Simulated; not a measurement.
Values are calculated unless marked as measured or tabulated.
Species: the gadolinium ion Gd3+. Configuration: [Kr] 4d10 4f8 5s2 5p5 (not the ground configuration). Code: a radial shooting solver on a logarithmic mesh with Libxc functionals. Model: scalar-relativistic Kohn-Sham, LDA (Slater exchange, VWN5 correlation), spin-polarised, spherical densities, finite nucleus; open shells are filled with parallel spins first (spin-orbit coupling, left out, can overturn this in heavy ions); Fermi nuclear charge, rms radius 5.1569 fm.

Local quantities along the radius. ELF = 1/(1 + alpha^2) is the electron localisation function; alpha = (tau - tau_W)/tau_unif compares the Pauli kinetic energy density with that of the uniform gas (summed over spins); r v_xc is r times the local exchange-correlation potential of spin up (hartree bohr); s = |grad rho|/(2 (3 pi^2)^(1/3) rho^(4/3)) is the reduced gradient; -r V(r) is the screened charge that the Kohn-Sham potential of spin up presents (atomic units). tau is taken from the large components.

r (bohr)	ELF	alpha	r v_xc	s	-r V(r)
0.0009051	0.999	0.02381	-0.06233	0.8854	63.67
0.001045	0.999	0.02399	-0.07077	0.8217	63.62
0.001207	0.999	0.02432	-0.08028	0.7666	63.56
0.001405	0.999	0.02487	-0.09159	0.7170	63.49
0.001623	0.999	0.02560	-0.1037	0.6772	63.41
0.001874	0.999	0.02658	-0.1171	0.6438	63.32
0.002165	0.999	0.02787	-0.1321	0.6161	63.21
0.0025	0.999	0.02953	-0.1488	0.5937	63.09
0.002887	0.999	0.03167	-0.1671	0.5761	62.95
0.003361	0.999	0.03460	-0.1884	0.5626	62.77
0.003882	0.999	0.03821	-0.2105	0.5543	62.58
0.004483	0.998	0.04292	-0.2343	0.5503	62.36
0.005177	0.998	0.04913	-0.2598	0.5505	62.11
0.005979	0.997	0.05745	-0.2868	0.5550	61.82
0.006905	0.995	0.06880	-0.3150	0.5640	61.49
0.008039	0.993	0.08567	-0.3455	0.5786	61.09
0.009284	0.988	0.1087	-0.3745	0.5972	60.67
0.01072	0.980	0.1425	-0.4030	0.6206	60.18
0.01238	0.964	0.1931	-0.4301	0.6481	59.64
0.0143	0.932	0.2707	-0.4550	0.6778	59.02
0.01651	0.868	0.3904	-0.4772	0.7055	58.33
0.01907	0.754	0.5716	-0.4968	0.7228	57.56
0.0222	0.584	0.8436	-0.5156	0.7143	56.65
0.02564	0.431	1.149	-0.5345	0.6628	55.69
0.02961	0.342	1.388	-0.5586	0.5626	54.63
0.0342	0.332	1.417	-0.5925	0.4368	53.46
0.0395	0.401	1.222	-0.6385	0.3325	52.17
0.04562	0.527	0.9478	-0.6947	0.2837	50.77
0.0531	0.659	0.7190	-0.7583	0.2922	49.14
0.06133	0.732	0.6051	-0.8142	0.3383	47.47
0.07083	0.739	0.5941	-0.8581	0.4026	45.67
0.0818	0.671	0.6999	-0.8860	0.4654	43.75
0.09447	0.527	0.9483	-0.9008	0.4951	41.71
0.1091	0.381	1.275	-0.9159	0.4484	39.55
0.127	0.343	1.383	-0.9542	0.3207	37.17
0.1467	0.444	1.119	-1.021	0.2268	34.83
0.1694	0.610	0.7991	-1.103	0.2293	32.42
0.1956	0.723	0.6195	-1.169	0.3077	29.97
0.2259	0.736	0.5988	-1.193	0.4279	27.53
0.2609	0.618	0.7866	-1.171	0.5574	25.11
0.3038	0.349	1.364	-1.122	0.6004	22.59
0.3508	0.227	1.846	-1.116	0.4084	20.23
0.4051	0.349	1.366	-1.188	0.1902	17.94
0.4679	0.599	0.8176	-1.296	0.1837	15.70
0.5404	0.720	0.6242	-1.377	0.2892	13.58
0.6241	0.708	0.6414	-1.398	0.4205	11.65
0.7207	0.601	0.8150	-1.361	0.5463	9.962
0.839	0.431	1.149	-1.290	0.6277	8.460
0.969	0.335	1.408	-1.232	0.6093	7.285
1.119	0.366	1.315	-1.200	0.5500	6.328
1.292	0.485	1.031	-1.178	0.5624	5.562
1.493	0.582	0.8473	-1.139	0.6800	4.961
1.724	0.591	0.8327	-1.065	0.8978	4.502
2.007	0.492	1.017	-0.9449	1.266	4.140
2.318	0.311	1.489	-0.8010	1.830	3.879
2.676	0.128	2.607	-0.6426	2.781	3.669
3.091	0.032	5.479	-0.4856	4.477	3.493
3.57	0.005	13.98	-0.3437	7.688	3.345
4.123	0.001	43.59	-0.2263	14.14	3.227
4.799	0.000	178.4	-0.1333	29.09	3.133
5.543	0.000	800.9	-0.07364	62.14	3.074

On this mesh the ELF has minima near r = 0.034, 0.13, 0.35, 0.97 bohr, which separate the shells, and maxima near 0.071 (0.74), 0.23 (0.74), 0.54 (0.72), 1.7 (0.59).

Cost: the run behind this took 0.26 s (wall time) on one thread of Arm Neoverse V2. The host was shared, so the time is rough.
